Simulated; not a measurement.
Isolated molecules relaxed with PBE0-D4/def2-TZVP; ΔE leaves out vibrations. CCSD(T)/CBS is the MP2 limit (def2-TZVPP, def2-QZVPP) plus CCSD(T) − MP2 in def2-TZVPP, frozen cores. This one scheme is used for every species. One conformer a species, not always the lowest.

Consider the formal hydrolysis of the Al–C bond: `[OH][Al]([F])[CH2]CF` + H₂O → `[OH][Al]([OH])[F]` + `CCF`.

`[OH][Al]([F])[CH2]CF`:

Z-matrix (Å, degrees):
```
C
C 1 1.504
Al 1 1.942 2 115.1
H 1 1.097 2 109.8 3 -121.9
H 1 1.096 2 109.9 3 122.1
F 2 1.391 1 110.6 3 179.7
H 2 1.094 1 111.9 3 60.6
H 2 1.094 1 111.9 3 -61.2
F 3 1.649 1 120.1 2 178.7
O 3 1.685 1 119.9 2 -1.4
H 10 0.955 3 125.4 1 -179.9
```

H₂O:

Z-matrix (Å, degrees):
```
O
H 1 0.960
H 1 0.960 2 105.1
```

`[OH][Al]([OH])[F]`:

Z-matrix (Å, degrees):
```
Al
O 1 1.680
F 1 1.647 2 120.7
O 1 1.680 2 118.5 3 180.0
H 2 0.955 1 122.9 3 0.0
H 4 0.955 1 122.9 2 -180.0
```

`CCF`:

Z-matrix (Å, degrees):
```
C
C 1 1.504
H 1 1.092 2 110.8
H 1 1.093 2 109.9 3 119.7
H 1 1.091 2 110.8 3 -120.6
F 2 1.386 1 110.1 3 60.3
H 2 1.094 1 111.6 3 179.4
H 2 1.094 1 111.6 3 -58.8
```

| species | CCSD(T)/CBS(def2) energy (Eh) |
| --- | --- |
| `[OH][Al]([F])[CH2]CF` | -596.03554 |
| H₂O | -76.37941 |
| `[OH][Al]([OH])[F]` | -493.56273 |
| `CCF` | -178.90141 |

(1) Work out ΔE.

Largest T1 diagnostic among the species: 0.012.

Results:

(1) ΔE = (-493.56273) + (-178.90141) − (-596.03554) − (-76.37941) = -0.04919 Eh = -30.9 kcal/mol.

From PBE to PBE0 (25 % exact exchange), in def2-TZVPP and without D4, ΔE moves by −0.9 kcal/mol. The D4 term adds +1.2 kcal/mol with B3LYP and +0.7 kcal/mol with PBE0; it sums over pairs of atoms, weighted by their polarisabilities, and B3LYP, whose exchange is more repulsive, gets the larger term. At CCSD(T), def2-SVP lies −1.2 kcal/mol from the extrapolated value and def2-TZVPP −0.7 kcal/mol.

B3LYP here is the variant with VWN-RPA as its local correlation; programs differ in this.

Wall-clock times of runs on species here (3 to 11 atoms): CCSD(T)/def2-QZVPP single point, 1.4 s on 2 threads; CCSD(T)/def2-SVP single point (4 runs), 0.15 to 22 s each on 2 to 4 threads; PBE0-D4/def2-TZVPP single point (4 runs), 0.2 to 3.3 s each on 2 to 4 threads; PBE0-D4/def2-TZVP relaxation (4 runs), 0.8 to 30 s each on 2 to 4 threads; CCSD(T)/def2-TZVPP single point (4 runs), 0.3 s to 5 min each on 2 to 4 threads; PBE0-D4/def2-TZVP vibrational analysis (4 runs), 0.8 s to 6.2 min each on 2 to 4 threads. The processor was Arm Neoverse V1 (where recorded). Some hosts were shared with other jobs. The program was a development build.
